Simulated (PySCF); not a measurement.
# Heavy-atom effects in SMILES [PH3]->[Pd]1(<-[PH3])<-[CH2]=[CH2]->1, C$_{2}$H$_{10}$P$_{2}$Pd

Geometry (Å), atoms numbered from 1 in this order:
```xyz
15

Pd   -0.031   -0.023   -0.004
P     2.169    0.092    0.670
H     3.081    1.121    0.289
H     3.080   -0.976    0.422
H     2.452    0.185    2.063
P    -0.687    2.079   -0.680
H     0.033    2.764   -1.702
H    -0.679    3.172    0.235
H    -1.975    2.377   -1.216
C    -1.714   -1.335   -0.252
C    -0.633   -2.074    0.242
H    -2.522   -1.021    0.417
H    -1.980   -1.381   -1.313
H    -0.042   -2.707   -0.428
H    -0.586   -2.349    1.300
```

Calculated values (PySCF 2.14.0): GIAO shieldings, PBE0/pcSseg-1 (x2c-TZVPall-2c with s functions decontracted on Pd, pcSseg-1 with s functions decontracted on P), no solvent, finite nuclei, PBE0-D3(BJ)/def2-SVP geometry.

Equivalent atoms are averaged.

Isotropic shieldings, scalar-relativistic X2C:
| atoms | σ (ppm) |
| --- | --- |
| Pd1 | 1283 |
| P2/P6 | 534.0 |
| C10/C11 | 126.5 |
| H3/H4/H5/H7/H8/H9 | 27.81 |
| H12/H13/H14/H15 | 28.17 |

Q: What does spin–orbit coupling add to each value?

A: 
```json
{"atoms": "Pd1", "place against the nearest atom past Zn": "itself", "spin change": "+650", "σ, full (ppm)": "1933"}
{"atoms": "P2/P6", "place against the nearest atom past Zn": "bonded", "spin change": "+17.5", "σ, full (ppm)": "551.5"}
{"atoms": "C10/C11", "place against the nearest atom past Zn": "bonded", "spin change": "+2.2", "σ, full (ppm)": "128.7"}
{"atoms": "H3/H4/H5/H7/H8/H9", "place against the nearest atom past Zn": "2 bonds away", "spin change": "+0.21", "σ, full (ppm)": "28.02"}
{"atoms": "H12/H13/H14/H15", "place against the nearest atom past Zn": "2 bonds away", "spin change": "+0.02", "σ, full (ppm)": "28.19"}
```

Spin change: spin–orbit X2C less spin-free X2C; at a heavy nucleus it also holds the spin-dependent field terms, which shield all compounds of the element alike (a few ppm at F already). Among H and C the largest spin change is at C10/C11 (bonded): shielded by 2.2 ppm, so its chemical shift falls against a spin-free estimate.

Q: How much does spin–orbit coupling lower the total energy, and what happens to the HOMO–LUMO gap?

A: With screened-nuclear spin–orbit coupling the energy falls by 13.0 eV, nearly all of it in the cores of the heavy atoms; the gap goes from 5.88 to 5.84 eV.

Of two timed runs behind this (inputs of 15 atoms), the shorter took 79 s of wall time and the longer 5 min, on one thread of Arm Neoverse V2. The hosts were shared with other jobs.
